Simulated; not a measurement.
Nudged elastic band run: Cl$_{2}$H$_{7}$N$_{2}$O$_{2}$Ta

The input (input.yaml):

```yaml
crystal:
  periodic: [false, false, false]
  atoms:
    - { symbol: Ta, position_ang: [-0.234102, 0.049624, 0.016954] }
    - { symbol: O, position_ang: [1.826641, 0.457488, 0.353372] }
    - { symbol: H, position_ang: [2.528444, 0.424432, -0.322862] }
    - { symbol: O, position_ang: [-0.250211, 0.364145, 1.83537] }
    - { symbol: H, position_ang: [0.534613, 0.589055, 2.524674] }
    - { symbol: Cl, position_ang: [0.592502, -0.193504, -2.231352] }
    - { symbol: "N", position_ang: [-1.576475, 1.401009, -0.512683] }
    - { symbol: H, position_ang: [-2.083407, 2.002221, 0.145372] }
    - { symbol: H, position_ang: [-1.937308, 1.516989, -1.465509] }
    - { symbol: "N", position_ang: [-0.995899, -1.773295, 0.04669] }
    - { symbol: H, position_ang: [-1.301199, -2.256901, 0.89817] }
    - { symbol: H, position_ang: [-1.250647, -2.309659, -0.789398] }
    - { symbol: Cl, position_ang: [2.230181, 0.903694, 3.058906] }
    - { symbol: H, position_ang: [2.186068, 0.6607, 1.401297] }
basis:
  gaussian: { orbitals: def2-SVP }
hamiltonian:
  xc: pbe
neb:
  order_check: false
  images: 7
  f_tol: 0.05
  max_iterations: 60
  final_atoms:
    - { symbol: Ta, position_ang: [0.03773037, 0.3503937, 0.1309312] }
    - { symbol: O, position_ang: [2.19564753, -0.51924184, 0.64492192] }
    - { symbol: H, position_ang: [2.0699973, -0.584204, 1.61813914] }
    - { symbol: O, position_ang: [0.05082565, -0.12256146, 2.04199383] }
    - { symbol: H, position_ang: [-0.53395131, 0.34985707, 2.66145059] }
    - { symbol: Cl, position_ang: [0.87217356, 0.18227188, -2.10372521] }
    - { symbol: "N", position_ang: [-1.61325924, 1.41717797, -0.04332256] }
    - { symbol: H, position_ang: [-1.61203581, 2.44260967, 0.00089389] }
    - { symbol: H, position_ang: [-2.54424941, 1.05959812, -0.27827569] }
    - { symbol: "N", position_ang: [-0.7870761, -1.43794116, -0.19777223] }
    - { symbol: H, position_ang: [-1.11486708, -2.06443091, 0.54781594] }
    - { symbol: H, position_ang: [-0.83114584, -1.91321301, -1.1066983] }
    - { symbol: Cl, position_ang: [1.27709002, 2.43345963, 0.51626378] }
    - { symbol: H, position_ang: [2.80232135, 0.24222234, 0.52638468] }
  initial_path:
    images:
      - { positions_ang: [[-0.234102, 0.049624, 0.016954], [1.826641, 0.457488, 0.353372], [2.528444, 0.424432, -0.322862], [-0.250211, 0.364145, 1.83537], [0.534613, 0.589055, 2.524674], [0.592502, -0.193504, -2.231352], [-1.576475, 1.401009, -0.512683], [-2.083407, 2.002221, 0.145372], [-1.937308, 1.516989, -1.465509], [-0.995899, -1.773295, 0.04669], [-1.301199, -2.256901, 0.89817], [-1.250647, -2.309659, -0.789398], [2.230181, 0.903694, 3.058906], [2.186068, 0.6607, 1.401297]] }
      - { positions_ang: [[-0.17321343, 0.03164621, 0.01488346], [1.96279895, 0.38642574, 0.2617578], [2.58496571, 0.24851158, -0.04103961], [-0.1831761, 0.29802938, 1.88276958], [0.36135421, 0.23839903, 2.4981738], [0.44414842, -0.18798508, -2.28771391], [-1.48783117, 1.48810942, -0.40784354], [-2.01296712, 2.01187062, 0.29524119], [-1.76458597, 1.7195835, -1.34451884], [-0.97485951, -1.82301777, 0.0676419], [-1.37982346, -2.23739076, 0.89751084], [-1.10294998, -2.41282618, -0.73573801], [1.84928774, 1.25113215, 2.63400357], [2.1460527, 0.82351015, 1.22387275]] }
      - { positions_ang: [[-0.11232486, 0.01366841, 0.01281291], [2.0989569, 0.31536348, 0.17014361], [2.64148742, 0.07259116, 0.24078278], [-0.1161412, 0.23191377, 1.93016916], [0.18809543, -0.11225694, 2.47167361], [0.29579485, -0.18246617, -2.34407581], [-1.39918734, 1.57520984, -0.30300407], [-1.94252723, 2.02152023, 0.44511037], [-1.59186394, 1.92217801, -1.22352867], [-0.95382002, -1.87274053, 0.08859381], [-1.45844791, -2.21788052, 0.89685168], [-0.95525296, -2.51599336, -0.68207802], [1.46839447, 1.59857031, 2.20910114], [2.10603739, 0.9863203, 1.0464485]] }
      - { positions_ang: [[-0.05143628, -0.00430938, 0.01074237], [2.23511486, 0.24430123, 0.07852941], [2.69800912, -0.10332926, 0.52260518], [-0.0491063, 0.16579815, 1.97756874], [0.01483664, -0.46291291, 2.44517341], [0.14744127, -0.17694725, -2.40043772], [-1.31054351, 1.66231027, -0.19816461], [-1.87208735, 2.03116985, 0.59497956], [-1.41914191, 2.12477251, -1.10253851], [-0.93278052, -1.9224633, 0.10954571], [-1.53707237, -2.19837028, 0.89619252], [-0.80755594, -2.61916054, -0.62841802], [1.08750121, 1.94600846, 1.78419871], [2.06602209, 1.14913045, 0.86902426]] }
      - { positions_ang: [[0.00945229, -0.02228717, 0.00867183], [2.37127281, 0.17323897, -0.01308479], [2.75453083, -0.27924968, 0.80442757], [0.0179286, 0.09968253, 2.02496832], [-0.15842214, -0.81356888, 2.41867322], [-0.00091231, -0.17142834, -2.45679963], [-1.22189968, 1.74941069, -0.09332515], [-1.80164746, 2.04081947, 0.74484875], [-1.24641988, 2.32736702, -0.98154835], [-0.91174103, -1.97218607, 0.13049761], [-1.61569683, -2.17886003, 0.89553337], [-0.65985893, -2.72232772, -0.57475803], [0.70660794, 2.29344662, 1.35929627], [2.02600679, 1.3119406, 0.69160001]] }
      - { positions_ang: [[0.01652181, 0.07088305, 0.03923667], [2.32736649, 0.00011877, 0.15141689], [2.58339745, -0.35548826, 1.00785546], [0.02615286, 0.04412153, 2.0292247], [-0.25230443, -0.52271239, 2.47936756], [0.21735916, -0.08300328, -2.36853102], [-1.31973957, 1.66635251, -0.0808245], [-1.75424455, 2.14126702, 0.55886003], [-1.57087726, 2.0104248, -0.80573018], [-0.8805748, -1.83862484, 0.04843015], [-1.49048939, -2.15025275, 0.80860401], [-0.70268065, -2.52004904, -0.7077431], [0.84922846, 2.32844987, 1.14853815], [2.22008543, 1.04451103, 0.65029618]] }
      - { positions_ang: [[0.02359133, 0.16405326, 0.06980151], [2.28346017, -0.17300144, 0.31591857], [2.41226407, -0.43172684, 1.21128335], [0.03437712, -0.01143947, 2.03348107], [-0.34618672, -0.2318559, 2.54006191], [0.43563062, 0.00542177, -2.28026242], [-1.41757946, 1.58329433, -0.06832385], [-1.70684164, 2.24171457, 0.37287132], [-1.89533464, 1.69348257, -0.62991202], [-0.84940856, -1.70506361, -0.03363731], [-1.36528195, -2.12164547, 0.72167465], [-0.74550238, -2.31777036, -0.84072816], [0.99184898, 2.36345312, 0.93778003], [2.41416407, 0.77708147, 0.60899235]] }
      - { positions_ang: [[0.03066085, 0.25722348, 0.10036635], [2.23955385, -0.34612164, 0.48042024], [2.24113068, -0.50796542, 1.41471125], [0.04260138, -0.06700047, 2.03773745], [-0.44006902, 0.05900058, 2.60075625], [0.65390209, 0.09384682, -2.19199381], [-1.51541935, 1.50023615, -0.0558232], [-1.65943872, 2.34216212, 0.1868826], [-2.21979203, 1.37654035, -0.45409385], [-0.81824233, -1.57150239, -0.11570477], [-1.24007451, -2.09303819, 0.6347453], [-0.78832411, -2.11549168, -0.97371323], [1.1344695, 2.39845638, 0.7270219], [2.60824271, 0.5096519, 0.56768852]] }
      - { positions_ang: [[0.03773037, 0.3503937, 0.1309312], [2.19564753, -0.51924184, 0.64492192], [2.0699973, -0.584204, 1.61813914], [0.05082565, -0.12256146, 2.04199383], [-0.53395131, 0.34985707, 2.66145059], [0.87217356, 0.18227188, -2.10372521], [-1.61325924, 1.41717797, -0.04332256], [-1.61203581, 2.44260967, 0.00089389], [-2.54424941, 1.05959812, -0.27827569], [-0.7870761, -1.43794116, -0.19777223], [-1.11486708, -2.06443091, 0.54781594], [-0.83114584, -1.91321301, -1.1066983], [1.27709002, 2.43345963, 0.51626378], [2.80232135, 0.24222234, 0.52638468]] }
```

Launched with:

```bash
$ dft run input.yaml --threads 4 --pin off --max-ram 5120MiB --backend cpu --events-out ev --progress --plain --runs-dir out
```

Output, in part (warnings, iteration lines, the closing report on the highest movable image, with atoms numbered from 0):

```
NEB end point (image 0): max|allowed force component| = 1.200e-2 eV/Å (the criterion of neb.relax_end_points is 1.000e-2)
NEB end point (image 8): max|allowed force component| = 2.571e-2 eV/Å (the criterion of neb.relax_end_points is 1.000e-2)
NEB iter   1: max|band force component| = 7.645e1 eV/Å  barrier→ = 16.6640 eV  barrier← = 17.0320 eV  Δτ_max = 0.2000 Å  (428 SCF iters)
NEB iter   2: max|band force component| = 4.954e0 eV/Å  barrier→ = 1.9696 eV  barrier← = 2.3376 eV  Δτ_max = 0.2000 Å  (285 SCF iters)
NEB iter   3: max|band force component| = 3.271e0 eV/Å  barrier→ = 1.1808 eV  barrier← = 1.5488 eV  Δτ_max = 0.1984 Å  (265 SCF iters)
NEB iter   4: max|band force component| = 1.416e0 eV/Å  barrier→ = 0.9284 eV  barrier← = 1.2965 eV  Δτ_max = 0.2000 Å  (263 SCF iters)
NEB iter   5: max|band force component| = 1.884e0 eV/Å  barrier→ = 1.2434 eV  barrier← = 1.6114 eV  Δτ_max = 0.1013 Å  (255 SCF iters)
NEB iter   6: max|band force component| = 1.391e0 eV/Å  barrier→ = 0.7637 eV  barrier← = 1.1317 eV  Δτ_max = 0.1023 Å  (252 SCF iters)
NEB iter   7: max|band force component| = 6.068e-1 eV/Å  barrier→ = 0.7204 eV  barrier← = 1.0884 eV  Δτ_max = 0.2000 Å  (256 SCF iters)
NEB iter   8: max|band force component| = 7.052e-1 eV/Å  barrier→ = 0.6247 eV  barrier← = 0.9927 eV  Δτ_max = 0.1015 Å  (245 SCF iters)
NEB iter   9: max|band force component| = 5.373e-1 eV/Å  barrier→ = 0.5379 eV  barrier← = 0.9060 eV  Δτ_max = 0.1004 Å  (253 SCF iters)
NEB iter  10: max|band force component| = 3.973e-1 eV/Å  barrier→ = 0.4521 eV  barrier← = 0.8201 eV  CI = image 4  Δτ_max = 0.1005 Å  (249 SCF iters)
NEB iter  11: max|band force component| = 5.607e-1 eV/Å  barrier→ = 0.4000 eV  barrier← = 0.7680 eV  CI = image 4  Δτ_max = 0.1012 Å  (247 SCF iters)
NEB iter  12: max|band force component| = 5.171e-1 eV/Å  barrier→ = 0.3404 eV  barrier← = 0.7084 eV  CI = image 4  Δτ_max = 0.1016 Å  (227 SCF iters)
NEB iter  13: max|band force component| = 6.015e-1 eV/Å  barrier→ = 0.3035 eV  barrier← = 0.6716 eV  CI = image 4  Δτ_max = 0.1992 Å  (236 SCF iters)
NEB iter  14: max|band force component| = 4.034e-1 eV/Å  barrier→ = 0.2872 eV  barrier← = 0.6552 eV  CI = image 4  Δτ_max = 0.2000 Å  (248 SCF iters)
NEB iter  15: max|band force component| = 5.373e-1 eV/Å  barrier→ = 0.2813 eV  barrier← = 0.6493 eV  CI = image 4  Δτ_max = 0.1002 Å  (243 SCF iters)
NEB iter  16: max|band force component| = 3.549e-1 eV/Å  barrier→ = 0.2748 eV  barrier← = 0.6428 eV  CI = image 4  Δτ_max = 0.1041 Å  (230 SCF iters)
NEB iter  17: max|band force component| = 4.357e-1 eV/Å  barrier→ = 0.2689 eV  barrier← = 0.6369 eV  CI = image 4  Δτ_max = 0.0500 Å  (244 SCF iters)
NEB iter  18: max|band force component| = 2.240e-1 eV/Å  barrier→ = 0.2638 eV  barrier← = 0.6318 eV  CI = image 4  Δτ_max = 0.0500 Å  (225 SCF iters)
NEB iter  19: max|band force component| = 1.800e-1 eV/Å  barrier→ = 0.2563 eV  barrier← = 0.6244 eV  CI = image 4  Δτ_max = 0.0502 Å  (229 SCF iters)
NEB iter  20: max|band force component| = 1.283e-1 eV/Å  barrier→ = 0.2497 eV  barrier← = 0.6178 eV  CI = image 4  Δτ_max = 0.0502 Å  (228 SCF iters)
NEB iter  21: max|band force component| = 1.255e-1 eV/Å  barrier→ = 0.2437 eV  barrier← = 0.6117 eV  CI = image 4  Δτ_max = 0.0502 Å  (227 SCF iters)
NEB iter  22: max|band force component| = 1.119e-1 eV/Å  barrier→ = 0.2380 eV  barrier← = 0.6060 eV  CI = image 4  Δτ_max = 0.0504 Å  (230 SCF iters)
NEB iter  23: max|band force component| = 7.798e-2 eV/Å  barrier→ = 0.2338 eV  barrier← = 0.6018 eV  CI = image 4  Δτ_max = 0.0504 Å  (227 SCF iters)
NEB iter  24: max|band force component| = 7.831e-2 eV/Å  barrier→ = 0.2309 eV  barrier← = 0.5989 eV  CI = image 4  Δτ_max = 0.0502 Å  (228 SCF iters)
NEB iter  25: max|band force component| = 8.353e-2 eV/Å  barrier→ = 0.2303 eV  barrier← = 0.5983 eV  CI = image 4  Δτ_max = 0.0250 Å  (228 SCF iters)
NEB iter  26: max|band force component| = 7.614e-2 eV/Å  barrier→ = 0.2302 eV  barrier← = 0.5982 eV  CI = image 4  Δτ_max = 0.0250 Å  (233 SCF iters)
NEB iter  27: max|band force component| = 4.730e-2 eV/Å  barrier→ = 0.2298 eV  barrier← = 0.5978 eV  CI = image 4  Δτ_max = 0.0000 Å  (470 SCF iters)
Total energy: -33761.50731138 eV, -1240.7125093217 hartree
Atom 0 at    -0.073282    -0.044628     0.245890 Å, force    -0.013686    -0.010849    -0.000845 eV/Å
Atom 1 at     1.915560    -0.003676     0.800767 Å, force     0.012217    -0.007371    -0.006457 eV/Å
Atom 2 at     2.508720    -0.152210     0.036206 Å, force     0.003226     0.000807     0.001854 eV/Å
Atom 3 at    -0.339771    -0.272119     2.135243 Å, force    -0.004481     0.000226    -0.003227 eV/Å
Atom 4 at     0.296710    -0.683583     2.749532 Å, force    -0.000378     0.003325    -0.000529 eV/Å
Atom 5 at     0.908837    -0.219682    -1.955617 Å, force     0.002354     0.001522     0.006589 eV/Å
Atom 6 at    -1.342513     1.413000    -0.107606 Å, force    -0.005990    -0.000634     0.004509 eV/Å
Atom 7 at    -1.084514     2.389906     0.076843 Å, force    -0.000604     0.002847    -0.001698 eV/Å
Atom 8 at    -2.272977     1.335350    -0.529554 Å, force     0.001086     0.001468    -0.000286 eV/Å
Atom 9 at    -1.070212    -1.693172    -0.164666 Å, force     0.006834     0.008469     0.000510 eV/Å
Atom 10 at    -1.571262    -2.246949     0.537597 Å, force     0.001041    -0.001873     0.001257 eV/Å
Atom 11 at    -1.016255    -2.177276    -1.066142 Å, force    -0.002499    -0.000469    -0.001296 eV/Å
Atom 12 at     1.476955     2.764890     1.137953 Å, force     0.007907    -0.024733    -0.002654 eV/Å
Atom 13 at     1.933204     1.426146     1.062556 Å, force    -0.007026     0.027263     0.002272 eV/Å
Dipole moment:    -0.469949    -0.659787     0.088174 e Å
```

It converged. The profile has 2 maxima (images 4, 7) with wells between them (image 5): this band takes more than one step, which may be the mechanism or a detour left from its start path. A vibrational analysis at the climbing image gives one clearly imaginary mode, 100i cm⁻¹: a first-order saddle point.

Final band (atoms are numbered from 1 in the order of the input):

```csv
image,path coordinate (Å),energy (eV),Ta1–Cl13 (Å)
0,0.00,0.000,4.01
1,1.57,0.059,3.98
2,3.13,0.154,3.91
3,4.70,0.191,3.95
4,6.27,0.230,3.33
5,7.53,-0.366,2.56
6,8.79,-0.354,2.47
7,10.04,-0.216,2.47
8,11.30,-0.368,2.45
```

The run took 8.5 min on 4 threads of Arm Neoverse V2, on a shared host, peak memory 0.27 GiB.
